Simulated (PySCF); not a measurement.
Identify the compound

Molecular formula: C₂H₉NO₃Si₃. Simulated spectra:

¹H NMR (400 MHz, computed): δ 8.61 (d, 1H), 5.26 (m, 2H), 5.25 (m, 2H), 4.98 (m, 1H), 3.86 (s, 3H).

¹³C{¹H} NMR (computed): δ 178.3 (CH), 58.0 (CH3).

[PySCF 2.14: coordinates at the GFN2-xTB level; GIAO PBE0/pcSseg-1 shieldings; one computed conformer; in vacuum; equivalent nuclei averaged; no relativistic terms]

Chemical shifts δ = σref − σ; TMS for ¹H and ¹³C, all at this level.

What is the structure?

Results:


The formula gives 2 degrees of unsaturation (1 ring in the answer). 2 carbon signals for 2 carbons: no two carbons are equivalent. Carbon types of the structure: 1 × CH, 1 × CH3, leaving 5 H on heteroatoms. δC 178.3: C=N carbon. δC 58.0: methyl carbon bonded to N; the inductive effect lowers its shielding. δH 8.61: hydrogen on a C=N carbon. δH 5.26, 5.25: hydrogen on a silicon bonded to 2 O, in a 6-membered ring. δH 4.98: hydrogen on a silicon bonded to C, 2 O, in a 6-membered ring. δH 3.86: hydrogen on a methyl carbon bonded to N; its carbon carries N, which withdraws density.

Structure: `InChI=1S/C2H9NO3Si3/c1-3-2-9-5-7-4-8-6-9/h2,9H,7-8H2,1H3/b3-2+`.

The data come from this structure; uniqueness wasn't tested.

Shifts are as computed. Against solution values, carbons near 30 ppm lie about +3 ppm off and those near 130 ppm about +5 ppm. Of 1309 compounds with measured shifts, 239 miss one by over three times the rms of a fit or turn the order of signals round; such compounds aren't used in these exercises. Multiplicities follow the n + 1 count of equivalent neighbours, as no J values were calculated; m marks all less simple cases, F and P coupling included.

Cost: the PBE0/pcSseg-1 NMR shielding run behind this (18 atoms in its input) took 43 s of wall time on one thread of Arm Neoverse V2, with a peak memory of 0.94 GiB. The host was shared with other jobs.
